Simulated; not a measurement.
Reactions of H$_{4}$P$_{2}$, SMILES `PP`.

Program: an electronic-structure code. Geometries: PBE0-D4/def2-TZVP. ΔE: electronic, gas phase. CCSD(T)/CBS is the MP2 limit (def2-TZVPP, def2-QZVPP) plus CCSD(T) − MP2 in def2-TZVPP, frozen cores. This one scheme is used for every species. DFT in def2-TZVPP. B3LYP here is the variant with VWN-RPA as its local correlation; programs differ in this. For Se outer-core shells are correlated without core-valence functions, which leaves a few kJ/mol of doubt a bond. Scalar relativity is left out up to krypton. Each species was taken in one conformer, which may not be the lowest.

| reaction | CCSD(T)/CBS(def2) (kcal/mol) |
| --- | --- |
| `PP` + `C[SiH2]O` → `C[SiH2]OP` + PH₃ | ? |
| `PP` + `N[SiH2]F` → `F[SiH2]NP` + PH₃ | ? |
| `PP` + `C[SeH]` → `C[Se]P` + PH₃ | ? |
| `PP` + `[NH2][ZnH]` → `P[NH][ZnH]` + PH₃ | 3.7 |
| `PP` + `[AlH2][SiH3]` → `[AlH2][SiH2]P` + PH₃ | -5.3 |
| `PP` + `SC=[Se]` → `PSC=[Se]` + PH₃ | -1.5 |
| `PP` + `N[SiH3]` → `N[SiH2]P` + PH₃ | -4.6 |
| `PP` + `[SeH][SiH2][SeH]` → `P[Se][SiH2][SeH]` + PH₃ | -4.3 |
| `PP` + `CCN[SiH3]` → `CCN([SiH3])P` + PH₃ | 2.7 |
| `PP` + `F[SiH2][SiH3]` → `F[SiH]([SiH3])P` + PH₃ | -5.9 |

(1) Fill in the missing values. (Best estimate.)

Largest T1 diagnostic: 0.017, for `SC=[Se]`.

Results:

(1) The program gave: `PP` + `C[SiH2]O` → `C[SiH2]OP` + PH₃: +2.9 kcal/mol; `PP` + `N[SiH2]F` → `F[SiH2]NP` + PH₃: +5.7 kcal/mol; `PP` + `C[SeH]` → `C[Se]P` + PH₃: -5.1 kcal/mol.

Wall-clock times of runs on species here (4 to 15 atoms): PBE0-D4/def2-TZVPP single point (22 runs), 0.6 to 19 s each on 2 to 4 threads, plus one NVIDIA H100 GPU for one of the runs; PBE0-D4/def2-TZVP vibrational analysis (20 runs), 8.5 s to 7.7 min each on 2 to 4 threads. They ran on various AMD EPYC, Arm Neoverse and Intel Xeon processors (where recorded). Some hosts and some GPUs were shared with other jobs. The program was a development build.
